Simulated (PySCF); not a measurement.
Computed properties of In2(mu-NH2)2(F)4 (F₄H₄In₂N₂), SMILES [F][In]([NH2])[F].[F][In]([NH2])[F] (of the two monomers; the molecule is their bridged dimer), neutral, multiplicity 1

In2(mu-NH2)2(F)4 (F4H4In2N2), SMILES [F][In]([NH2])[F].[F][In]([F])[NH2] (of the two monomers; the molecule is their bridged dimer), neutral, multiplicity 1. Coordinates come from a r2SCAN-D4/def2-SVP optimisation. The isomer is the one that the SMILES or the coordinates give; other isomers of the formula were not compared. The def2 effective core potentials stand for the cores of In; spin–orbit coupling is left out. One conformer was computed; it need not be the lowest. All values are computed for the isolated molecule unless a solvent is named; none is compared with measurement here.

**Structure.** The optimised structure has D2h symmetry. All 30 harmonic modes at r2SCAN-D4/def2-SVP (PySCF) are real, so it is a minimum.

**Vibrations.** The strongest infrared lines (harmonic, unscaled, degenerate partners summed) lie at 820 cm⁻¹ (225 km/mol, H 80 %, N 19 %), 635 cm⁻¹ (185 km/mol, F 70 %, In 21 %), 3576 cm⁻¹ (96 km/mol, H 92 %, N 8 %). The softest mode is at 40 cm⁻¹ and the zero-point energy is 38.2 kcal/mol.

**Electronic structure.** CAM-B3LYP/def2-SVP (PySCF) places the frontier levels at -10.84 and -1.26 eV, a gap of 9.58 eV, and gives a dipole moment of 0.00 D and a mean polarisability of 61.9 bohr³.

**Excitations.** TDA-M06-2X/def2-SVPD (PySCF) has S1 at 6.50 eV (191 nm, f = 0.000, dark); the most intense of the 6 singlets computed lies at 7.06 eV (f = 0.48). T1 (TDA) is at 6.10 eV, 0.40 eV under S1. No vertical singlet excitation falls in the visible range (under 3.1 eV).
